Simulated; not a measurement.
Reactions of CH$_{5}$BFNO (`OCNBF`).

Gas-phase electronic energies from the program, PBE0-D4/def2-TZVP geometries. CCSD(T)/CBS adds triple-zeta CCSD(T) − MP2 to the extrapolated MP2 energy (def2 sets, frozen cores). This one scheme is used for every species. DFT in def2-TZVPP. def2 core potentials past Kr. For Ge, In, Sn outer-core shells are correlated without core-valence functions, which leaves a few kJ/mol of doubt a bond. Scalar relativity is left out up to krypton. Each species was taken in one conformer, which may not be the lowest.

```tsv
reaction	ωB97X-V (kJ/mol)	r2SCAN-D4 (kJ/mol)	MP2/CBS(def2) (kJ/mol)	CCSD(T)/CBS(def2) (kJ/mol)
`OCNBF` + `[OH][Sn]([OH])([OH])[Cl]` → `OCNBCl` + `[OH][Sn]([OH])([OH])[F]`	78	79	77	78
`OCNBF` + `[AlH3]` → `BF` + `OC[NH][AlH2]`	32	32	24	27
`OCNBF` + `N[SiH2]CF` → `FBCF` + `N[SiH2]NCO`	50	52	48	50
`OCNBF` + `C=[N][GeH3]` → `C=NBF` + `OC[NH][GeH3]`	41	36	42	42
`OCNBF` + `C#[C][GeH3]` → `C#CBF` + `OC[NH][GeH3]`	101	100	101	101
`OCNBF` + `PS` → `OCSP` + `NBF`	-10	-17	-18	-14
`OCNBF` + `CN[SiH3]` → `CNBF` + `OCN[SiH3]`	-13	-14	-13	-13
`OCNBF` + `NBO` → `OBNCO` + `NBF`	-2	-2	-2	-2
`OCNBF` + `[AlH2][GeH3]` → `F[BH][AlH2]` + `OC[NH][GeH3]`	201	215	206	204
`OCNBF` + `[OH][InH][Cl]` → `OBNCO` + `[F][InH][Cl]`	-12	-11	-6	-8
```

Largest T1 diagnostic: 0.015, for `[OH][InH][Cl]`.

Wall times of runs on species here (4 to 13 atoms): PBE0-D4/def2-TZVPP single point (27 runs), 0.3 to 7 s each; PBE0-D4/def2-TZVP vibrational analysis (22 runs), 2.1 s to 4.5 min each. They ran on 2 to 4 threads of various AMD EPYC, Arm Neoverse and Intel Xeon processors (where recorded). Some hosts were shared, and the program was a development build.
